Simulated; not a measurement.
Problem. Predict a relaxed structure of Au(CO)Cl (AuCClO), charge 0, singlet, at PBE-D4/def2-TZVP.

Solution. 
Cartesian coordinates in Å:
```
Au -0.4291 0.5105 -0.0526
C 0.7805 -0.9246 0.0928
O 1.5156 -1.7975 0.1823
Cl -1.8670 2.2116 -0.2225
```
Point group C∞v (tolerance 0.1 Å). The metal has 2 neighbours: C 1.88 Å, Cl 2.23 Å. This is one stationary point.

In the def2 sets Au takes a core potential; there is no spin–orbit coupling. The relaxation made no stability test and no search for a lower SCF solution.

Time and hardware: the PBE-D4/def2-TZVP relaxation behind this (4 atoms in its input) needed 3.7 s of wall time on 4 threads of Intel Xeon Platinum 8581C. The host was shared, so the time is rough. The program was a development build.
